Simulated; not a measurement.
Values are calculated unless marked as measured or tabulated.
The hassium ion Hs+, 107 electrons, occupied as [Rn] 5f14 6d5 7s2 (the NIST ground configuration). Level of theory: Dirac Kohn-Sham, PW91, spin-unpolarised, spherical densities, finite nucleus; open shells are shared between the two j in proportion to 2j + 1; Fermi nuclear charge, rms radius 5.97 fm (estimated from 0.836 A^(1/3) + 0.57 fm) (a radial shooting solver on a logarithmic mesh with Libxc functionals).

X-ray form factor f0, the Fourier transform of the density (f0(0) = 107):

sin(theta)/lambda (1/angstrom),f0 (electrons)
0.05,105.713
0.1,102.272
0.15,97.594
0.2,92.507
0.25,87.476
0.3,82.681
0.4,73.940
0.5,66.352
0.6,59.898
0.8,49.920
1,42.792
1.25,36.313
1.5,31.314
2,23.478

Run time: the calculation behind this took 0.2 s (wall time) on one thread (processor not recorded).
